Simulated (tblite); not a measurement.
Compound: C8H16AlN.
Numbering: `[CH3:1][C:2]#[C:3][C@H:4]1[CH2:5][CH2:6][AlH2-:7][N+:8]1([CH3:9])[CH3:10]` (hydrogens: H11, H12, H13 on C1; H14 on C4; H15, H16 on C5; H17, H18 on C6; H19, H20 on Al7; H21, H22, H23 on C9; H24, H25, H26 on C10)
Bond orders are those of one Lewis drawing.

Computed with GFN2-xTB (tblite), gas phase: L-BFGS steps from a force-field or distance-geometry start until the largest atomic force falls under 0.01 eV/Å.

The end geometry, which sets the zero of energy:
```
atom  x, y, z in Å
C1      3.7910    0.2740    1.3178
C2      2.4936    0.3614    0.6851
C3      1.4228    0.4507    0.1515
C4      0.1197    0.5037   -0.4870
C5      0.1092   -0.2530   -1.8236
C6     -1.3139   -0.2161   -2.4136
Al7    -2.5734    0.1118   -0.8633
N8     -0.9554    0.0006    0.3897
C9     -1.0665    0.8261    1.5812
C10    -0.7626   -1.3947    0.7523
H11     4.1050    1.2569    1.6680
H12     3.7447   -0.4063    2.1682
H13     4.5262   -0.1006    0.6063
H14    -0.1422    1.5501   -0.7035
H15     0.4401   -1.2804   -1.6589
H16     0.8446    0.2156   -2.4850
H17    -1.3819    0.6733   -3.0645
H18    -1.4304   -1.0631   -3.1007
H19    -3.5021   -0.9691   -0.2302
H20    -2.9658    1.6156   -0.6464
H21    -1.2282    1.8624    1.2859
H22    -0.1676    0.7646    2.2029
H23    -1.9320    0.5005    2.1576
H24     0.2496   -1.5794    1.1238
H25    -0.9588   -2.0190   -0.1200
H26    -1.4869   -1.6629    1.5196
```

Question: These geometries come from the run, each turned onto the end geometry. Order them by energy, lowest first.
A.
```
atom  x, y, z in Å
C1      3.9151    0.0202    1.2222
C2      2.5772    0.2108    0.6207
C3      1.4987    0.3521    0.1468
C4      0.1485    0.5468   -0.4613
C5      0.0896   -0.1106   -1.8506
C6     -1.3304   -0.0107   -2.4280
Al7    -2.4191   -0.1205   -0.8202
N8     -0.9520    0.0413    0.4234
C9     -1.2770    1.0056    1.4846
C10    -0.6884   -1.2928    1.0220
H11     4.2825    0.9971    1.5888
H12     3.8328   -0.6925    2.0725
H13     4.5965   -0.3783    0.4680
H14     0.0397    1.6366   -0.6167
H15     0.3861   -1.1703   -1.7972
H16     0.7982    0.4012   -2.5339
H17    -1.4853    0.9784   -2.9086
H18    -1.5352   -0.8423   -3.1364
H19    -3.1338   -1.5442   -0.6900
H20    -3.4090    1.1221   -0.6951
H21    -1.5528    2.0087    1.0631
H22    -0.4131    1.1538    2.1632
H23    -2.1367    0.6642    2.1074
H24     0.1215   -1.2381    1.7740
H25    -0.3798   -2.0284    0.2502
H26    -1.5951   -1.6876    1.5444
```
B.
```
atom  x, y, z in Å
C1      3.8054    0.1334    1.2706
C2      2.4981    0.2836    0.6693
C3      1.4223    0.4503    0.1646
C4      0.1203    0.5246   -0.4769
C5      0.1135   -0.2152   -1.8229
C6     -1.2945   -0.1264   -2.4336
Al7    -2.5835   -0.0339   -0.8842
N8     -0.9599    0.0161    0.3940
C9     -1.1632    0.9203    1.5151
C10    -0.6900   -1.3312    0.8760
H11     4.1665    1.0983    1.6248
H12     3.7595   -0.5595    2.1111
H13     4.5072   -0.2576    0.5343
H14    -0.1395    1.5737   -0.6800
H15     0.4121   -1.2541   -1.6713
H16     0.8743    0.2429   -2.4624
H17    -1.3690    0.8557   -2.9340
H18    -1.3697   -0.8541   -3.2484
H19    -3.3440   -1.2577   -0.2882
H20    -3.1941    1.3900   -0.6266
H21    -1.4159    1.9099    1.1333
H22    -0.2702    0.9883    2.1447
H23    -2.0019    0.5643    2.1135
H24     0.3042   -1.4006    1.3241
H25    -0.7705   -2.0345    0.0482
H26    -1.4386   -1.6041    1.6181
```
C.
```
atom  x, y, z in Å
C1      3.8724    0.0204    1.2127
C2      2.5603    0.1963    0.6363
C3      1.4668    0.3542    0.1705
C4      0.1600    0.5302   -0.4444
C5      0.1026   -0.1339   -1.8316
C6     -1.3144   -0.0247   -2.4334
Al7    -2.6065   -0.1414   -0.8726
N8     -0.9480    0.0466    0.4020
C9     -1.2443    1.0001    1.4576
C10    -0.6735   -1.2509    0.9965
H11     4.2583    0.9721    1.5687
H12     3.8273   -0.6722    2.0496
H13     4.5602   -0.3760    0.4715
H14    -0.0299    1.6015   -0.5891
H15     0.3956   -1.1833   -1.7445
H16     0.8553    0.3636   -2.4535
H17    -1.3798    0.9405   -2.9673
H18    -1.4004   -0.7894   -3.2227
H19    -3.2012   -1.5371   -0.4938
H20    -3.4511    1.1298   -0.5108
H21    -1.5156    1.9571    1.0114
H22    -0.3862    1.1444    2.1210
H23    -2.0905    0.6285    2.0378
H24     0.1367   -1.1900    1.7275
H25    -0.3962   -1.9606    0.2203
H26    -1.5789   -1.6033    1.4935
```
D.
```
atom  x, y, z in Å
C1      3.8456    0.0475    1.2217
C2      2.5354    0.2612    0.6473
C3      1.4464    0.4249    0.1699
C4      0.1424    0.5478   -0.4610
C5      0.1140   -0.1805   -1.8135
C6     -1.2930   -0.0603   -2.4240
Al7    -2.5953   -0.1371   -0.8787
N8     -0.9585    0.0509    0.3928
C9     -1.2323    0.9848    1.4747
C10    -0.6649   -1.2633    0.9459
H11     4.2640    0.9826    1.5920
H12     3.7755   -0.6590    2.0484
H13     4.5161   -0.3635    0.4675
H14    -0.0754    1.6071   -0.6532
H15     0.3756   -1.2306   -1.6644
H16     0.8869    0.2547   -2.4551
H17    -1.3732    0.9396   -2.8857
H18    -1.3593   -0.7545   -3.2701
H19    -3.2363   -1.4723   -0.3820
H20    -3.3757    1.1800   -0.5465
H21    -1.5161    1.9504    1.0551
H22    -0.3611    1.1134    2.1273
H23    -2.0745    0.6139    2.0615
H24     0.2099   -1.2358    1.6036
H25    -0.4844   -1.9663    0.1346
H26    -1.5332   -1.6129    1.5050
```
E.
```
atom  x, y, z in Å
C1      3.8864    0.0235    1.2143
C2      2.5764    0.1992    0.6318
C3      1.4850    0.3501    0.1550
C4      0.1711    0.5214   -0.4438
C5      0.0994   -0.1165   -1.8445
C6     -1.3323   -0.0140   -2.3979
Al7    -2.6105   -0.1416   -0.8941
N8     -0.9354    0.0444    0.4221
C9     -1.2411    1.0002    1.4808
C10    -0.6655   -1.2546    1.0234
H11     4.2746    0.9707    1.5809
H12     3.8327   -0.6712    2.0494
H13     4.5815   -0.3751    0.4813
H14    -0.0026    1.5918   -0.5869
H15     0.3963   -1.1647   -1.7863
H16     0.8305    0.3854   -2.4953
H17    -1.4439    0.9259   -2.9559
H18    -1.4797   -0.7793   -3.1698
H19    -3.1431   -1.5630   -0.6129
H20    -3.4152    1.1494   -0.6215
H21    -1.5358    1.9532    1.0417
H22    -0.4001    1.1626    2.1692
H23    -2.1041    0.6498    2.0539
H24     0.1364   -1.2239    1.7721
H25    -0.4057   -1.9725    0.2512
H26    -1.5763   -1.6283    1.4948
```

Answer: B (0.021 eV), D (0.039 eV), C (0.069 eV), E (0.152 eV), A (0.683 eV).

In the order of the answer:

| step | E above end (eV) | largest force (eV/Å) | rms force component (eV/Å) | rms distance from end (Å) | rms bond change (Å) | bond most changed (Å) |
| --- | --- | --- | --- | --- | --- | --- |
| 61 | 0.021 | 0.07 | 0.023 | 0.178 | 0.004 | Al7–N8 +0.018 |
| 41 | 0.039 | 0.05 | 0.015 | 0.313 | 0.006 | Al7–N8 +0.032 |
| 13 | 0.069 | 0.20 | 0.058 | 0.358 | 0.010 | Al7–N8 +0.051 |
| 6 | 0.152 | 0.33 | 0.106 | 0.367 | 0.021 | Al7–N8 +0.089 |
| 0 | 0.683 | 2.67 | 0.628 | 0.377 | 0.035 | Al7–N8 -0.119 |

What follows is the cost of the whole relaxation. On one thread, Arm Neoverse N1 (aarch64), no GPU, shared host with 64 logical CPUs at a one-minute load of 55, this took 2.2 s wall.
